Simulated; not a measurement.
All-electron atom: Am+ in [Rn] 5f7 7s1. Calculated with a radial shooting solver on a logarithmic mesh with Libxc functionals: scalar-relativistic Kohn-Sham, r2SCAN, spin-polarised, spherical densities, finite nucleus; open shells are filled with parallel spins first (spin-orbit coupling, left out, can overturn this in heavy ions); meta-GGA in the generalised Kohn-Sham scheme; Fermi nuclear charge, rms radius 5.9048 fm.

Radial electron density D(r) = 4 pi r^2 rho(r):

```
   r/bohr * D(r) (the largest magnitude, 188, reaches the edge; | marks zero)
 0.001012 |       *
 0.001197 |         *
 0.001404 |           *
 0.001648 |             *
 0.001949 |                *
 0.002288 |                   *
 0.002684 |                      *
  0.00315 |                         *
 0.003727 |                             *
 0.004373 |                                 *
 0.005132 |                                    *
 0.006071 |                                      *
 0.007124 |                                       *
  0.00836 |                                        *
  0.00989 |                                       *
  0.01161 |                                     *
  0.01362 |                                    *
  0.01611 |                                   *
  0.01891 |                                   *
  0.02219 |                                      *
  0.02625 |                                            *
   0.0308 |                                                 *
  0.03614 |                                                     *
  0.04275 |                                                      *
  0.05017 |                                                   *
  0.05888 |                                              *
  0.06965 |                                           *
  0.08174 |                                            *
  0.09592 |                                                 *
   0.1126 |                                                     *
   0.1332 |                                                 *
   0.1563 |                                        *
   0.1834 |                                 *
   0.2169 |                                 *
   0.2545 |                                     *
   0.2987 |                                     *
   0.3534 |                              *
   0.4147 |                    *
   0.4866 |              *
   0.5756 |            *
   0.6755 |           *
   0.7927 |         *
   0.9377 |       *
      1.1 |     *
    1.291 |   *
    1.528 |  *
    1.793 | *
    2.104 |*
    2.489 |*
     2.92 *
    3.427 *
    4.022 *
    4.758 *
    5.583 *
    6.552 *
     7.75 *
    9.095 *
    10.67 *
```

D(r) has 4 maxima, at r = 0.00803, 0.0404, 0.113, 0.278 bohr, and minima at 0.0164, 0.0713, 0.199 bohr, inside which lie 1.83, 10.80, 30.13 electrons.

Timing: the run behind this took 0.43 s of wall time on one thread of Arm Neoverse N1. The host was shared with other jobs.
